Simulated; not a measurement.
The gradient vanishes at this geometry of C2H5ClSi (point group Cs).

```xyz
9

C      1.4363     0.2403     0.5896
C      0.5421    -0.2700    -0.2467
Si    -1.3010     0.0467    -0.1902
Cl     1.0525    -1.3323    -1.5297
H      1.1104     0.9007     1.3856
H      2.4965     0.0242     0.5129
H     -2.0205    -1.2377    -0.0023
H     -1.5780     0.9619     0.9468
H     -1.7383     0.6661    -1.4660
```
Charge 0, spin multiplicity 1.

Task: A frequency calculation with PBE0/def2-TZVP, restricted follows. What does it show?

Result: Minimum. Modes (cm⁻¹): 139, 185, 323, 336, 545, 655 (the lowest ones). Another start of this set ends 29.0 kcal/mol lower at this level (C=[Si](C)Cl; Cs).
